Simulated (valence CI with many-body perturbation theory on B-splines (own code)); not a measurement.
# Ds7+: calculated level list

Level of theory: valence CI with perturbative core correlation (CI+MBPT): three valence electrons over a frozen Dirac-Fock core [Rn] 5f14, radial functions for each j: 7 s, 7 p, 8 d, 6 f, 4 g, 1 h, with the one-electron correlation potential Σ1, the two-electron term Σ2, the three-electron term Σ3, Breit, model QED; selected CI, second order for the rest, scaled by the run's own slope (own B-spline code, finite nucleus).

No measured levels were compared; by estimate terms of the open shell hold to 2 to 4 % of their energy, and close levels can change places; different configurations can be misplaced against each other by 1,000 to 8,000 cm⁻¹. Only levels of the ground parity were solved; by the run's estimate the other parity begins above the list, which can be wrong where configurations are misplaced. The start configuration was taken from a lighter ion of the sequence.

Levels 1 to 31 of 31, with energies above the lowest level, (6d3/2^3) J=3/2. "Leading %" is the weight of the configuration and term that name the level; weights of strongly mixed levels are sums over their largest components and can fall short, so below about 35 % the name and the second component can differ from the true leading terms, or belong to a minority configuration. In the jj column 3d3/2^4 stands for four electrons in 3d with j = 3/2.

```
No.  Configuration  Term     J  E (cm⁻¹)  Leading %             Leading jj      g
  1            6d³    ⁴F   3/2       0.0         56         6d3/2^3 (94 %)  0.652
  2            6d³    ⁴F   5/2     22678         87   6d3/2^2 6d5/2 (97 %)  1.051
  3            6d³    ⁴P   3/2     28109         38   6d3/2^2 6d5/2 (95 %)  1.225
  4            6d³    ⁴F   7/2     30900         47   6d3/2^2 6d5/2 (89 %)  1.082
  5            6d³    ⁴P   1/2     31910         56   6d3/2^2 6d5/2 (98 %)  1.800
  6            6d³    ²G   9/2     32517         43   6d3/2^2 6d5/2 (96 %)  1.072
  7            6d³    ⁴P   5/2     49086         57   6d3/2^2 6d5/2 (77 %)  1.373
  8            6d³    ⁴F   7/2     53942         52   6d3/2 6d5/2^2 (93 %)  1.077
  9            6d³    ⁴F   9/2     57385         53   6d3/2 6d5/2^2 (92 %)  1.140
 10            6d³    ⁴P   3/2     60690         43   6d3/2 6d5/2^2 (96 %)  1.166
 11            6d³    ²P   1/2     61115         53   6d3/2 6d5/2^2 (96 %)  1.536
 12            6d³    ²H  11/2     66232        100  6d3/2 6d5/2^2 (100 %)  1.091
 13            6d³    ²D   5/2     67076         49   6d3/2 6d5/2^2 (76 %)  1.170
 14            6d³    ²D   5/2     69668         43   6d3/2 6d5/2^2 (87 %)  1.124
 15            6d³    ²F   7/2     72858         83   6d3/2 6d5/2^2 (93 %)  1.110
 16            6d³    ²D   3/2     84052         44   6d3/2 6d5/2^2 (57 %)  1.074
 17            6d³    ²G   9/2     87475         54         6d5/2^3 (94 %)  1.141
 18          6d²7s    ⁴F   3/2     87908         82      6d3/2^2 7s (92 %)  0.478
 19          6d²7s    ⁴F   5/2     94153         59      6d3/2^2 7s (83 %)  1.043
 20            6d³    ²D   3/2    100710         77         6d5/2^3 (59 %)  0.937
 21            6d³    ²D   5/2    107800         64         6d5/2^3 (83 %)  1.164
 22          6d²7s    ⁴P   1/2    108870         74      6d3/2^2 7s (86 %)  2.405
 23          6d²7s    ⁴F   7/2    116170         91  6d3/2 6d5/2 7s (96 %)  1.227
 24          6d²7s    ⁴F   5/2    121790         36  6d3/2 6d5/2 7s (90 %)  1.162
 25          6d²7s    ⁴P   3/2    125720         86  6d3/2 6d5/2 7s (98 %)  1.597
 26          6d²7s    ⁴F   9/2    128000         58  6d3/2 6d5/2 7s (82 %)  1.241
 27          6d²7s    ²F   5/2    130420         50  6d3/2 6d5/2 7s (92 %)  1.159
 28          6d²7s    ²D   3/2    135510         47  6d3/2 6d5/2 7s (83 %)  1.019
 29          6d²7s    ²G   7/2    136080         70  6d3/2 6d5/2 7s (97 %)  0.963
 30          6d²7s    ²P   1/2    142310         76  6d3/2 6d5/2 7s (87 %)  1.025
 31          6d²7s    ²G   9/2    152700         58      6d5/2^2 7s (84 %)  1.203
```

The ionisation energy to 6d² ³F2 of the next ion comes out as 98.281 eV. All 31 levels together are meant to be complete up to 158810 cm⁻¹.

Run time: the run behind this took 88 s of wall time on one thread of Arm Neoverse V1. The host was shared with other jobs, which can slow a run.
